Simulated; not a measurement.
The numbers below are computed, except where a source is named.
Polarisability of the protactinium ion Pa+, [Rn] 5f2 7s2, at imaginary frequency. Code: a radial shooting solver on a logarithmic mesh with Libxc functionals. Model: scalar-relativistic Kohn-Sham, exchange-only LDA, spin-polarised, spherical densities, finite nucleus; open shells are filled with parallel spins first (spin-orbit coupling, left out, can overturn this in heavy ions); Fermi nuclear charge, rms radius 5.6995 fm. Response by self-consistent Sternheimer equations with the Hartree and adiabatic exchange-only LDA kernel, the relativistic mass of each level held fixed and spin-orbit coupling left out.

| w (hartree) | alpha1(iw) (bohr^3) |
|---|---|
| 0.00266 | 86.73 |
| 0.0143 | 86.15 |
| 0.0360 | 83.25 |
| 0.0697 | 75.46 |
| 0.118 | 61.56 |
| 0.186 | 44.66 |
| 0.280 | 29.91 |
| 0.413 | 19.53 |
| 0.605 | 12.79 |
| 0.892 | 8.266 |
| 1.35 | 5.049 |
| 2.12 | 2.795 |
| 3.59 | 1.339 |
| 6.94 | 0.4947 |
| 17.5 | 0.1115 |

Static values: alpha1 = 86.75 bohr^3 (12.85 angstrom^3; uncoupled 195.9). C6 = 1164, triple-dipole C9 = 70200 atomic units. One-pole (London) frequency 4 C6 / (3 alpha1^2) = 0.206 hartree, against 0.324 for minus the highest occupied eigenvalue.

The run behind this took 2.2 s (wall time) on one thread (processor not recorded).
